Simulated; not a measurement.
Values are calculated unless marked as measured or tabulated.
Problem. Fl, 114 electrons, occupied as [Rn] 5f14 6d10 7s2 7p2 (a chosen configuration; the ground configuration is not known). Level of theory: scalar-relativistic Kohn-Sham, r2SCAN, spin-unpolarised, spherical densities, finite nucleus; meta-GGA in the generalised Kohn-Sham scheme; Fermi nuclear charge, rms radius 6.1 fm (estimated from 0.836 A^(1/3) + 0.57 fm) (a radial shooting solver on a logarithmic mesh with Libxc functionals). Some entries of the table are withheld. Estimate them.

| orbital | occ. | eigenvalue (eV) | <r^2> (bohr^2) | r(max) (bohr) |
|---|---|---|---|---|
| 1s | 2 | -202026.8 | 0.0001318 | 0.005005 |
| 2s | 2 | -41551.05 | 0.001910 | 0.03306 |
| 2p | 6 | -30792.62 | 0.002035 | 0.03107 |
| 3s | 2 | -11208.58 | 0.01248 | 0.09611 |
| 3p | 6 | -8340.794 | 0.01525 | 0.1053 |
| 3d | 10 | -6661.470 | 0.01311 | (1) |
| 4s | 2 | -3242.512 | 0.05571 | 0.2134 |
| 4p | 6 | -2314.123 | 0.07141 | (2) |
| 4d | 10 | -1673.149 | 0.07724 | 0.2434 |
| 4f | 14 | -1088.024 | 0.06958 | 0.2051 |
| 5s | 2 | -858.7886 | 0.2149 | 0.4253 |
| 5p | 6 | -550.7892 | 0.2902 | 0.4891 |
| 5d | 10 | -315.2426 | 0.3701 | 0.5368 |
| 6s | 2 | -164.6390 | 0.8747 | 0.8368 |
| 5f | 14 | -100.0348 | 0.5240 | 0.5875 |
| 6p | 6 | -79.3949 | 1.375 | 1.017 |
| 6d | 10 | -17.8063 | (3) | 1.292 |
| 7s | 2 | -16.0353 | 5.311 | 1.886 |
| 7p | 2 | -3.1902 | 14.95 | 2.824 |

Solution. 
(1) 3d r(max) (bohr): 0.08761
(2) 4p r(max) (bohr): 0.2403
(3) 6d <r^2> (bohr^2): 2.739

Timing: the run behind this took 0.23 s (wall time) on one thread (processor not recorded).
